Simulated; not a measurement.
The neptunium ion Np+, configuration [Rn] 5f4 6d1 7s1 (the NIST ground configuration). Method: Dirac Kohn-Sham, BLYP, spin-unpolarised, spherical densities, finite nucleus; open shells are shared between the two j in proportion to 2j + 1; Fermi nuclear charge, rms radius 5.7436 fm; computed with a radial shooting solver on a logarithmic mesh with Libxc functionals.

Normalised radial functions P(r) = r R(r) (large component), r in bohr:

```
   r/bohr * 6p3/2, o 6d3/2, + 6d5/2 (the largest magnitude, 0.852, reaches the edge; | marks zero, & curves that meet)
 0.002621                             &
 0.003609                             &
  0.00497                             &*
  0.00679                             &*
 0.009351                             & *
  0.01288                             &  *
  0.01773                             &   *
  0.02423                             |&   *
  0.03336                             |+o  *
  0.04595                             | +&
  0.06277                             *  +o
  0.08644                        *    |   &
    0.119                      *      |  &
   0.1626                           *&|
    0.224                        &    |      *
   0.3084                        &    |        *
   0.4214                          *  +o
   0.5803               *             |       &
   0.7991                      *      |      o+
    1.092                           o+|            *
    1.503               o+            |                          *
     2.07         o+                  |                       *
    2.828          &                  |           *
    3.895               +o            |   *
    5.364                      +o     |*
    7.328                           & *
    10.09                             &
```

6p3/2: eigenvalue -27.597 eV, 4 radial nodes at r = 0.0614, 0.172, 0.395, 0.895 bohr, <r> = 1.85 bohr, 90 % of the charge inside 2.68 bohr. 6d3/2: eigenvalue -8.172 eV, 3 radial nodes at r = 0.150, 0.400, 1.03 bohr, <r> = 2.85 bohr, 90 % of the charge inside 4.39 bohr. 6d5/2: eigenvalue -7.566 eV, 3 radial nodes at r = 0.155, 0.413, 1.06 bohr, <r> = 3.00 bohr, 90 % of the charge inside 4.62 bohr.

Run time: the run behind this took 0.21 s of wall time on one thread (processor not recorded).
